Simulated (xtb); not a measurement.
xtb input (GFN1-xTB):

```bash
xtb mol.xyz --gfn 1 --sp --chrg 0 --uhf 1
```
mol.xyz:
```
19

C     -3.02543732     0.13852574    -0.44903228
C     -2.09613240    -0.71189960     0.42364255
C     -0.90916242    -1.22446596    -0.31076959
C      0.46988148    -1.21173654     0.24273270
C      1.37591072    -0.10739456    -0.31689051
C      2.79633424    -0.17636429     0.20604354
Cl     0.66780579     1.52838265     0.08775792
H     -3.37868525    -0.43060502    -1.31189364
H     -2.50116083     1.02061872    -0.81872861
H     -3.89999553     0.46862303     0.11482368
H     -2.67866635    -1.55235513     0.83394355
H     -1.76580061    -0.12869708     1.28710946
H     -1.04947676    -1.58866001    -1.32361772
H      0.98099617    -2.15674698     0.01568233
H      0.44884826    -1.11443126     1.33188570
H      1.36179987    -0.13581692    -1.40526535
H      3.40511302     0.62898736    -0.20258222
H      2.81103771    -0.10284738     1.29420954
H      3.24492617    -1.13056296    -0.08180994
```

Output:

```
           -------------------------------------------------
          |                Calculation Setup                |
           -------------------------------------------------

           -------------------------------------------------
          |                 G F N 1 - x T B                 |
           -------------------------------------------------

        Reference                      10.1021/acs.jctc.7b00118
      * Hamiltonian:
        H0-scaling (s, p, d)           1.850000    2.250000    2.000000
        zeta-weighting                 0.000000
      * Dispersion:
        s8                             2.400000
        a1                             0.630000
        a2                             5.000000
        s9                             0.000000
      * Repulsion:
        kExp                           1.500000
        rExp                           1.000000
      * Coulomb:
        alpha                          2.000000
        third order                    atomic
        anisotropic                    false
      * Halogen bond correction:
        rad-scale                      1.300000
        damping                        0.440000

          ...................................................
          :                      SETUP                      :
          :.................................................:
          :  # basis functions                  58          :
          :  # atomic orbitals                  57          :
          :  # shells                           39          :
          :  # electrons                        43          :
          :  # halogen bonds                     0          :
          :  max. iterations                   250          :
          :  Hamiltonian                  GFN1-xTB          :
          :  restarted?                      false          :
          :  GBSA solvation                  false          :
          :  PC potential                    false          :
          :  electronic temp.          300.0000000     K    :
          :  accuracy                    1.0000000          :
          :  -> integral cutoff          0.2500000E+02      :
          :  -> integral neglect         0.1000000E-07      :
          :  -> SCF convergence          0.1000000E-05 Eh   :
          :  -> wf. convergence          0.2000000E-04 e    :
          :  Broyden damping             0.4000000          :
          :  net charge                          0          :
          :  unpaired electrons                  1          :
          ...................................................

 iter      E             dE          RMSdq      gap      omega  full diag
   1    -23.5700188 -0.235700E+02  0.774E+00    3.73       0.0  T
   2    -23.6125713 -0.425525E-01  0.473E+00    3.57       1.0  T
   3    -23.6133781 -0.806841E-03  0.573E-01    3.79       1.0  T
   4    -23.6142973 -0.919128E-03  0.978E-02    3.61       1.0  T
   5    -23.6143620 -0.647413E-04  0.990E-03    3.60       2.3  T
   6    -23.6143625 -0.478528E-06  0.224E-03    3.60      10.2  T
   7    -23.6143625 -0.243063E-07  0.491E-04    3.61      46.7  T
   8    -23.6143625 -0.184581E-08  0.110E-04    3.61     208.1  T
   9    -23.6143625 -0.133223E-09  0.150E-05    3.61    1533.2  T

   *** convergence criteria satisfied after 9 iterations ***

         #    Occupation            Energy/Eh            Energy/eV
      -------------------------------------------------------------
         1        2.0000           -0.8940432             -24.3282
       ...           ...                  ...                  ...
        16        2.0000           -0.4927803             -13.4092
        17        2.0000           -0.4907157             -13.3531
        18        2.0000           -0.4763583             -12.9624
        19        2.0000           -0.4747043             -12.9174
        20        2.0000           -0.4514574             -12.2848
        21        2.0000           -0.4494352             -12.2298
        22        1.0000           -0.3379352              -9.1957 (HOMO)
        23                         -0.2054162              -5.5897 (LUMO)
        24                         -0.1377259              -3.7477
        25                         -0.1263395              -3.4379
        26                         -0.1165341              -3.1711
        27                         -0.1100198              -2.9938
       ...                                ...                  ...
        57                          0.4692022              12.7676
      -------------------------------------------------------------
                  HL-Gap            0.1325189 Eh            3.6060 eV
             Fermi-level           -0.3326805 Eh           -9.0527 eV

 SCC (total)                   0 d,  0 h,  0 min,  0.018 sec
 SCC setup                      ...        0 min,  0.000 sec (  0.766%)
 Dispersion                     ...        0 min,  0.000 sec (  0.382%)
 classical contributions        ...        0 min,  0.000 sec (  0.164%)
 integral evaluation            ...        0 min,  0.005 sec ( 24.821%)
 iterations                     ...        0 min,  0.004 sec ( 21.525%)
 molecular gradient             ...        0 min,  0.009 sec ( 51.237%)
 printout                       ...        0 min,  0.000 sec (  1.028%)

         :::::::::::::::::::::::::::::::::::::::::::::::::::::
         ::                     SUMMARY                     ::
         :::::::::::::::::::::::::::::::::::::::::::::::::::::
         :: total energy             -23.351512048665 Eh    ::
         :: gradient norm              0.026283636959 Eh/a0 ::
         :: HOMO-LUMO gap              3.606023676247 eV    ::
         ::.................................................::
         :: SCC energy               -23.614362502078 Eh    ::
         :: -> electrostatic           0.004304947166 Eh    ::
         :: repulsion energy           0.270780537827 Eh    ::
         :: dispersion energy         -0.007930084414 Eh    ::
         :: halogen bond corr.         0.000000000000 Eh    ::
         :: add. restraining           0.000000000000 Eh    ::
         :: total charge               0.000000000000 e     ::
         :::::::::::::::::::::::::::::::::::::::::::::::::::::

           -------------------------------------------------
          |                Property Printout                |
           -------------------------------------------------

    * Orbital Energies and Occupations

         #    Occupation            Energy/Eh            Energy/eV
      -------------------------------------------------------------
         1        2.0000           -0.8940432             -24.3282
       ...           ...                  ...                  ...
        10        2.0000           -0.5504967             -14.9798
        11        2.0000           -0.5396512             -14.6847
        12        2.0000           -0.5331992             -14.5091
        13        2.0000           -0.5213984             -14.1880
        14        2.0000           -0.5093456             -13.8600
        15        2.0000           -0.5012510             -13.6397
        16        2.0000           -0.4927803             -13.4092
        17        2.0000           -0.4907157             -13.3531
        18        2.0000           -0.4763583             -12.9624
        19        2.0000           -0.4747043             -12.9174
        20        2.0000           -0.4514574             -12.2848
        21        2.0000           -0.4494352             -12.2298
        22        1.0000           -0.3379352              -9.1957 (HOMO)
        23                         -0.2054162              -5.5897 (LUMO)
        24                         -0.1377259              -3.7477
        25                         -0.1263395              -3.4379
        26                         -0.1165341              -3.1711
        27                         -0.1100198              -2.9938
        28                         -0.0997850              -2.7153
        29                         -0.0847493              -2.3061
        30                         -0.0768722              -2.0918
        31                         -0.0655382              -1.7834
        32                         -0.0622530              -1.6940
        33                         -0.0569792              -1.5505
       ...                                ...                  ...
        57                          0.4692022              12.7676
      -------------------------------------------------------------
                  HL-Gap            0.1325189 Eh            3.6060 eV
             Fermi-level           -0.3326805 Eh           -9.0527 eV

  Mulliken/CM5 charges         n(s)   n(p)   n(d)
     1C    -0.08040 -0.23081   1.008  3.072  0.000
     2C    -0.02308 -0.13064   1.023  3.000  0.000
     3C    -0.08138 -0.14671   1.081  3.001  0.000
     4C    -0.04144 -0.14472   1.031  3.011  0.000
     5C     0.10894  0.04266   1.080  2.811  0.000
     6C    -0.09368 -0.24178   1.013  3.081  0.000
     7Cl   -0.18813 -0.19601   1.958  5.245 -0.015
     8H     0.02725  0.07877   0.973  0.000  0.000
     9H     0.03201  0.08413   0.968  0.000  0.000
    10H     0.02920  0.08017   0.971  0.000  0.000
    11H     0.03462  0.08837   0.965  0.000  0.000
    12H     0.02852  0.08458   0.971  0.000  0.000
    13H     0.02577  0.08127   0.974  0.000  0.000
    14H     0.03687  0.09232   0.963  0.000  0.000
    15H     0.03349  0.09051   0.967  0.000  0.000
    16H     0.03088  0.09042   0.969  0.000  0.000
    17H     0.04353  0.09593   0.956  0.000  0.000
    18H     0.03956  0.09226   0.960  0.000  0.000
    19H     0.03746  0.08928   0.963  0.000  0.000

Wiberg/Mayer (AO) data.
largest (>0.10) Wiberg bond orders for each atom

 ---------------------------------------------------------------------------
     #   Z sym  total        # sym  WBO       # sym  WBO       # sym  WBO
 ---------------------------------------------------------------------------
     1   6 C    3.995 --     2 C    0.995     8 H    0.988     9 H    0.987
                            10 H    0.987
     2   6 C    3.998 --     3 C    1.072     1 C    0.995    12 H    0.972
                            11 H    0.941
     3   6 C    3.301 --     2 C    1.072     4 C    1.064    13 H    0.979
     4   6 C    3.995 --     3 C    1.064    15 H    0.973     5 C    0.967
                            14 H    0.953
     5   6 C    3.935 --     6 C    1.023    16 H    0.983     4 C    0.967
                             7 Cl   0.906
     6   6 C    3.995 --     5 C    1.023    18 H    0.985    17 H    0.983
                            19 H    0.979
     7  17 Cl   0.999 --     5 C    0.906
     8   1 H    1.006 --     1 C    0.988
     9   1 H    1.011 --     1 C    0.987
    10   1 H    1.005 --     1 C    0.987
    11   1 H    1.010 --     2 C    0.941
    12   1 H    1.013 --     2 C    0.972
    13   1 H    1.001 --     3 C    0.979
    14   1 H    1.010 --     4 C    0.953
    15   1 H    1.010 --     4 C    0.973
    16   1 H    1.021 --     5 C    0.983
    17   1 H    1.008 --     6 C    0.983
    18   1 H    1.007 --     6 C    0.985
    19   1 H    1.004 --     6 C    0.979
 ---------------------------------------------------------------------------

Topologies differ in total number of bonds
Writing topology from bond orders to xtbtopo.mol

 dipole moment from electron density (au)
     X       Y       Z
   0.3224  -0.7604  -0.0719  total (Debye):    2.107

           -------------------------------------------------
          | TOTAL ENERGY              -23.351512048665 Eh   |
          | GRADIENT NORM               0.026283636959 Eh/α |
          | HOMO-LUMO GAP               3.606023676247 eV   |
           -------------------------------------------------

------------------------------------------------------------------------
Note: The following floating-point exceptions are signalling: IEEE_DENORMAL
normal termination of xtb
------------------------------------------------------------------------
 total:
 SCF:
```
